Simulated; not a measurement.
Reactions of C2H4BClO (`ClB1CCO1`).

Program: an electronic-structure code. Geometries: PBE0-D4/def2-TZVP. ΔE: electronic, gas phase. CCSD(T)/CBS adds triple-zeta CCSD(T) − MP2 to the extrapolated MP2 energy (def2 sets, frozen cores). This one scheme is used for every species, atoms too. Double bonds are as drawn, so ΔE can hold a change between cis and trans. DFT in def2-TZVPP. No spin–orbit coupling; open shells (•) take unrestricted orbitals. Spin–orbit coupling would lower the free atoms: a little for B, C, Cl, O. Bonds to Br are less sure, by a few kJ/mol each and by 10 to 20 or more in all where they break to atoms, as the def2 sets lack core-valence functions. Scalar relativity is left out up to krypton. Each species was taken in one conformer, which may not be the lowest.

```tsv
reaction	CCSD(T)/CBS(def2) (eV)
`ClB1CCO1` → `ClBC1CO1`	2.31
`ClB1CCO1` → B• + 2 C• + Cl• + 4 H• + O•	38.62
`ClB1CCO1` → `C=C(O)BCl`	1.45
`ClB1CCO1` + HBr → `BrB1CCO1` + HCl	0.07
`ClB1CCO1` → `OB1CC1Cl`	?
`ClB1CCO1` → `ClC1CBO1`	1.46
`ClB1CCO1` + H₂ → `B1CCO1` + HCl	0.77
`ClB1CCO1` + NH₃ → `NB1CCO1` + HCl	?
`ClB1CCO1` + `C/C=C\F` → `B1CCO1` + `C/C(Cl)=C/F`	1.62
`ClB1CCO1` → `O=CCBCl`	?
```

**Question.** Fill in the missing values. (Best estimate.)

**Answer.** The calculation gave: `ClB1CCO1` → `OB1CC1Cl`: +1.77 eV; `ClB1CCO1` + NH₃ → `NB1CCO1` + HCl: -0.13 eV; `ClB1CCO1` → `O=CCBCl`: +1.24 eV.

Largest T1 diagnostic: 0.014, for `O=CCBCl`.

Wall times of runs on species here (2 to 11 atoms): PBE0-D4/def2-TZVPP single point (15 runs), 0.05 to 4.4 s each; PBE0-D4/def2-TZVP vibrational analysis (12 runs), 0.15 s to 3.5 min each. They ran on 2 to 4 threads of various AMD EPYC, Arm Neoverse and Intel Xeon processors (where recorded). Some hosts were shared with other jobs. The program was a development build.
